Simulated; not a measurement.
Start from `C[SiH](F)B[SiH3]` and change one atom or group to get `C[SiH](F)C#N`.

PBE0-D4/def2-TZVP geometries, multiplicity 1. Each molecule was computed in one conformer, which needn't be the lowest.

```tsv
property	`C[SiH](F)B[SiH3]`
HOMO–LUMO gap (ωB97M-V/def2-TZVPP) / eV	8.98
size of the dipole moment (PBE/def2-TZVPP) / D	1.81
HOMO energy (PBE0/def2-TZVPP) / eV	-7.82
HOMO energy (ωB97M-V/def2-TZVPP) / eV	-9.93
LUMO energy (PBE0/def2-TZVPP) / eV	-2.91
HOMO–LUMO gap (PBE/def2-TZVPP) / eV	2.77
```

Problem. Give the same properties after the change, and the shifts. (An estimate is asked.)

Solution. Computed: 
```json
{"property": "HOMO–LUMO gap (ωB97M-V/def2-TZVPP) / eV", "`C[SiH](F)C#N`": "12.97", "shift": "3.99"}
{"property": "size of the dipole moment (PBE/def2-TZVPP) / D", "`C[SiH](F)C#N`": "3.72", "shift": "1.91"}
{"property": "HOMO energy (PBE0/def2-TZVPP) / eV", "`C[SiH](F)C#N`": "-9.71", "shift": "-1.89"}
{"property": "HOMO energy (ωB97M-V/def2-TZVPP) / eV", "`C[SiH](F)C#N`": "-11.97", "shift": "-2.04"}
{"property": "LUMO energy (PBE0/def2-TZVPP) / eV", "`C[SiH](F)C#N`": "-1.02", "shift": "1.89"}
{"property": "HOMO–LUMO gap (PBE/def2-TZVPP) / eV", "`C[SiH](F)C#N`": "6.34", "shift": "3.57"}
```

With PBE0 the HOMO falls by 1.89 eV and the LUMO rises by 1.89 eV, so the gap widens by about 3.78 eV. PBE moves the HOMO by -1.72 eV and ωB97M-V by -2.04 eV. The zero-point energy changes by -72.5 kJ/mol with -12 modes. Dipoles are sizes alone; their direction can turn.

Wall times of runs on species here (9 to 13 atoms): PBE0-D4/def2-TZVPP single point (2 runs), 2.5 to 4.1 s each; B97M-V/def2-TZVPP single point (2 runs), 5.5 to 9.5 s each; wB97M-V/def2-TZVPP single point (2 runs), 9 to 14 s each; PBE0-D4/def2-TZVP relaxation (2 runs), 30 to 43 s each; PBE0-D4/def2-TZVP vibrational analysis (2 runs), 1.9 to 3.3 min each. They ran on 2 to 4 threads (processor not recorded). The program was a development build.
